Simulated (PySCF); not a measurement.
C$_{2}$H$_{7}$BrOSn (SMILES CC[O][SnH2][Br]), singlet, at a GFN2-xTB geometry (such geometries of metal compounds can be far from the true shape) (core potentials on Sn).

Input for PySCF:
```python
from pyscf import gto, scf, dft

mol = gto.Mole()
mol.atom = '''
    Sn    0.352253    0.877765    0.290042
    Br    1.294913   -1.233625   -0.552595
    O    -1.586364    0.653163    0.212480
    C    -2.386618   -0.432434    0.610627
    C    -3.558328   -0.548480   -0.349703
    H     0.525607    2.169751   -0.772294
    H     0.990305    1.130598    1.857912
    H    -2.747938   -0.256698    1.630043
    H    -1.820287   -1.372567    0.608051
    H    -4.115583    0.383948   -0.362128
    H    -4.211841   -1.356829   -0.034518
    H    -3.194314   -0.749398   -1.353733
'''
mol.basis = 'def2-svpd'
mol.ecp = {'Sn': 'def2-svpd'}
mol.charge = 0
mol.spin = 0
mol.verbose = 4
mol.max_memory = 1800
mol.build()

mf = dft.RKS(mol)
mf.xc = 'camb3lyp'
mf = mf.density_fit(auxbasis='def2-universal-jkfit')
mf.kernel()
```

Problem. What is the computed Mulliken (on the basis functions themselves) charges in atom order (DF-CAMB3LYP/def2-SVPD in PySCF)?

Solution. Sn1 1.00, Br2 -0.44, O3 -1.00, C4 0.44, C5 0.58, H6 0.04, H7 0.02, H8 -0.19, H9 -0.20, H10 -0.09, H11 -0.09, H12 -0.09. The basis has diffuse functions, which make Mulliken charges unreliable: the strongly positive methyl carbon (C5) and its negative hydrogens are an artefact of the partition, not real bond polarity.

Problem. What nuclear repulsion energy does DF-CAMB3LYP/def2-SVPD give?

Solution. 485.9859 Eh

Problem. Predict the HOMO-LUMO gap from DF-CAMB3LYP/def2-SVPD.

Solution. 8.95 eV

Problem. Predict the number of basis functions from DF-CAMB3LYP/def2-SVPD.

Solution. 192

Problem. Roughly what does it cost on one core?

Solution. roughly 25 core-seconds.
